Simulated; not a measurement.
Consider the ligand exchange at a B–N bond: `BNCOC` + `CCN` → `BNCC` + `COCN`.

Computed with an electronic-structure code on PBE0-D4/def2-TZVP structures; ΔE is electronic, products minus reactants. CCSD(T)/CBS adds triple-zeta CCSD(T) − MP2 to the extrapolated MP2 energy (def2 sets, frozen cores). This one scheme is used for every species. DFT in def2-TZVPP. B3LYP here is the variant with VWN-RPA as its local correlation; programs differ in this. Each species was taken in one conformer, which may not be the lowest.

`BNCOC`:

Z-matrix (Å, degrees):
```
C
N 1 1.425
O 1 1.404 2 109.3
H 1 1.102 2 110.8 3 -120.3
H 1 1.098 2 108.4 3 120.9
B 2 1.387 1 126.1 3 -110.9
H 2 1.009 1 113.6 3 65.9
C 3 1.402 1 112.0 2 -176.7
H 6 1.196 2 118.9 1 178.8
H 6 1.197 2 118.7 1 -1.9
H 8 1.099 3 111.6 1 59.9
H 8 1.090 3 107.4 1 179.3
H 8 1.099 3 111.6 1 -61.5
```

`CCN`:

```xyz
10

C    -0.921   -0.363   -0.414
C     0.082    0.077    0.642
N     1.377    0.508    0.142
H    -1.868   -0.673    0.038
H    -0.534   -1.208   -0.992
H    -1.134    0.450   -1.113
H     0.253   -0.740    1.350
H    -0.339    0.898    1.230
H     1.266    1.287   -0.497
H     1.817   -0.237   -0.386
```

`BNCC`:

```xyz
12

B    -1.870    0.723   -0.118
N    -0.573    0.501   -0.542
C     0.601    0.332    0.288
C     1.233   -1.040    0.133
H    -2.738    0.828   -0.937
H    -2.090    0.804    1.058
H    -0.383    0.424   -1.531
H     0.293    0.493    1.322
H     1.339    1.107    0.049
H     1.540   -1.218   -0.901
H     2.121   -1.129    0.763
H     0.527   -1.824    0.415
```

`COCN`:

Z-matrix (Å, degrees):
```
C
O 1 1.400
H 1 1.100 2 111.4
H 1 1.090 2 107.6 3 119.0
H 1 1.098 2 112.4 3 -122.0
C 2 1.415 1 113.6 3 55.3
N 6 1.428 2 116.9 1 70.1
H 6 1.091 2 104.6 1 -169.4
H 6 1.099 2 109.3 1 -53.1
H 7 1.011 6 111.6 2 54.6
H 7 1.010 6 112.9 2 -68.6
```

```csv
level,ΔE (kJ/mol)
PBE-D4,-14.9
PBE0,-12.7
B3LYP,-12.3
HF/def2-TZVPP,-7.9
MP2/def2-TZVPP,-13.1
CCSD/def2-TZVPP,-11.8
HF/def2-QZVPP,-7.6
MP2/def2-QZVPP,-12.9
```

Question: What does CCSD(T)/CBS give? (Best estimate.)

Answer: the program gave: -12.5 kJ/mol. The listed levels differ from it by -2.4, -0.2, 0.2, 4.6, -0.6, 0.7, 4.9, -0.4 kJ/mol.

Largest T1 diagnostic among the species: 0.012.

In def2-TZVPP, CCSD(T) changes the Hartree–Fock value by −4.8 kJ/mol (the triples alone add −1.0 kJ/mol) and MP2 changes it by −5.2 kJ/mol.

CCSD(T)/CBS has its own doubt, a few kJ/mol and more with outer-core shells, so smaller differences from it don't rank the levels.

Wall-clock times of runs on species here (10 to 13 atoms): PBE-D4/def2-TZVPP single point (4 runs), 1.2 to 3.3 s each on 2 to 4 threads; PBE0-D4/def2-TZVPP single point (4 runs), 1.2 to 3.3 s each on 2 to 4 threads; PBE0-D4/def2-TZVP relaxation (4 runs), 7.5 to 35 s each on 2 to 4 threads; CCSD(T)/def2-QZVPP single point, 47 s on one NVIDIA H100 GPU, with 2 threads; CCSD(T)/def2-TZVPP single point (4 runs), 16 s to 4 min each on 2 to 4 threads, plus one NVIDIA H100 GPU for one of the runs; PBE0-D4/def2-TZVP vibrational analysis (2 runs), 47 s to 2.9 min each on 2 threads. They ran on AMD EPYC 7R13 or Arm Neoverse V1 (where recorded). Some hosts and some GPUs were shared with other jobs. The program was a development build.
